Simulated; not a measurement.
Computed with an electronic-structure code on PBE0-D4/def2-TZVP structures; ΔE is electronic, products minus reactants. CCSD(T)/CBS adds triple-zeta CCSD(T) − MP2 to the extrapolated MP2 energy (def2 sets, frozen cores). DFT in def2-TZVPP. B3LYP here is the variant with VWN-RPA as its local correlation; programs differ in this. For Br outer-core shells are correlated without core-valence functions, which leaves a few kJ/mol of doubt a bond. Scalar relativity is left out up to krypton. One conformer a species, not always the lowest. Close contacts that the SMILES don't draw, and that count in the energies: Br···B 2.29 Å in `[SiH3]BCBr`; Br···B 2.32 Å in `BCBr`.

Reaction (cleavage of the Si–B bond): `[SiH3]BCBr` + `[OH][Zn][O][SiH3]` → `[SiH3][O][Zn][O][SiH3]` + `BCBr`

```json
{"species": "`[SiH3]BCBr`", "B3LYP-D4 energy (Eh)": "-2930.29152"}
{"species": "`[OH][Zn][O][SiH3]`", "B3LYP-D4 energy (Eh)": "-2221.98012"}
{"species": "`[SiH3][O][Zn][O][SiH3]`", "B3LYP-D4 energy (Eh)": "-2512.75124"}
{"species": "`BCBr`", "B3LYP-D4 energy (Eh)": "-2639.56490"}
```

(1) Work out ΔE.

Largest T1 diagnostic among the species: 0.016.

Answers

(1) ΔE = (-2512.75124) + (-2639.56490) − (-2930.29152) − (-2221.98012) = -0.04450 Eh = -116.8 kJ/mol. CCSD(T)/CBS gives -116.7 kJ/mol.

Leaving LDA and LC-ωPBE aside and taking each functional with its dispersion term where it has one, the values, not all of them listed here, spread over 41.3 kJ/mol, from BHLYP-D4 to revPBE-D4. From BLYP to BHLYP (50 % exact exchange), in def2-TZVPP and without D4, ΔE moves by −21.7 kJ/mol.

Wall-clock times of runs on species here (7 to 11 atoms): revPBE-D4/def2-TZVPP single point (4 runs), 0.75 to 6.5 s each on 2 to 4 threads, plus one NVIDIA H100 GPU for one of the runs; PBE0-D4/def2-TZVP vibrational analysis (4 runs), 34 s to 2.7 min each on 2 to 4 threads, plus one NVIDIA H100 GPU for one of the runs. They ran on various AMD EPYC and Arm Neoverse processors (where recorded). Some hosts and some GPUs were shared, so the times are rough. The program was a development build.
